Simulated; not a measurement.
Reactions of `OB(Cl)CF`.

Gas-phase electronic energies from the program, PBE0-D4/def2-TZVP geometries. CCSD(T)/CBS adds triple-zeta CCSD(T) − MP2 to the extrapolated MP2 energy (def2 sets, frozen cores). This one scheme is used for every species. Functionals use def2-TZVPP. Each species was taken in one conformer, which may not be the lowest.

| reaction | ωB97X-V (kcal/mol) | CCSD(T)/CBS(def2) (kcal/mol) |
| --- | --- | --- |
| `OB(Cl)CF` + HCl → `OB(Cl)CCl` + H–F | -10.9 | -14.1 |
| `OB(Cl)CF` → `[CH]F` + `OBCl` | 92.6 | 91.0 |
| `OB(Cl)CF` + HCl → `OB(Cl)Cl` + `CF` | -21.3 | -21.5 |
| `OB(Cl)CF` + `NB(N)O` → `NB(O)NCF` + `OBCl` | 1.8 | 2.6 |
| `OB(Cl)CF` + NH₃ → `NB(O)Cl` + `CF` | -29.0 | -29.1 |
| `OB(Cl)CF` + CH₃SH → `CSB(O)CF` + HCl | 3.7 | 2.9 |
| `OB(Cl)CF` + H₂O → `OB(O)CF` + HCl | -9.1 | -8.5 |
| `OB(Cl)CF` + CH₄ → `CB(Cl)CF` + H₂O | 28.1 | 26.9 |
| `OB(Cl)CF` + H₂O → `OB(O)Cl` + `CF` | -33.1 | -32.5 |
| `OB(Cl)CF` + `[OH][Al]([SH])[SH]` → `OB(S)Cl` + `[OH][Al]([SH])[CH2]F` | 14.2 | 14.8 |

Largest T1 diagnostic: 0.018, for `[CH]F`.

Wall-clock times of runs on species here: PBE0-D4/def2-TZVP vibrational analysis (21 runs), 0.8 s to 4 min each. They ran on 2 to 4 threads of various AMD EPYC, Arm Neoverse and Intel Xeon processors (where recorded). Some shared hosts; development build.
